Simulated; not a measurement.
Reactions of `FC[SiH2]CS`.

Calculated with an electronic-structure code (gas phase, PBE0-D4/def2-TZVP geometries, no zero-point term in ΔE). CCSD(T)/CBS is the MP2 limit (def2-TZVPP, def2-QZVPP) plus CCSD(T) − MP2 in def2-TZVPP, frozen cores. This one scheme is used for every species. Each species was taken in one conformer, which may not be the lowest.

Task: Order these by ΔE at CCSD(T)/CBS, lowest first. (Estimate.)
A. `FC[SiH2]CS` + `BS` → `FC[SiH2]BS` + CH₃SH
B. `FC[SiH2]CS` + H₂O → `OCS` + `FC[SiH3]`
C. `FC[SiH2]CS` + H₂O → `O[SiH2]CS` + `CF`
D. `FC[SiH2]CS` + `CO[SiH3]` → `CO[SiH2]CS` + `FC[SiH3]`
E. `FC[SiH2]CS` + `O=CO[SiH3]` → `FC[SiH2]O[SiH3]` + `O=CCS`
F. `FC[SiH2]CS` + `BC(B)[SiH3]` → `[SiH3][SiH2]CS` + `BC(B)CF`

Result: C (-112.4 kJ/mol), E (-73.0 kJ/mol), D (-4.7 kJ/mol), A (+13.6 kJ/mol), F (+41.6 kJ/mol), B (+95.5 kJ/mol).

Largest T1 diagnostic: 0.016, for `O=CO[SiH3]`.

Wall-clock times of runs on species here: PBE0-D4/def2-TZVP vibrational analysis (13 runs), 0.8 s to 3.5 min each. They ran on 2 to 4 threads of various AMD EPYC, Arm Neoverse and Intel Xeon processors (where recorded). Some shared hosts; development build.
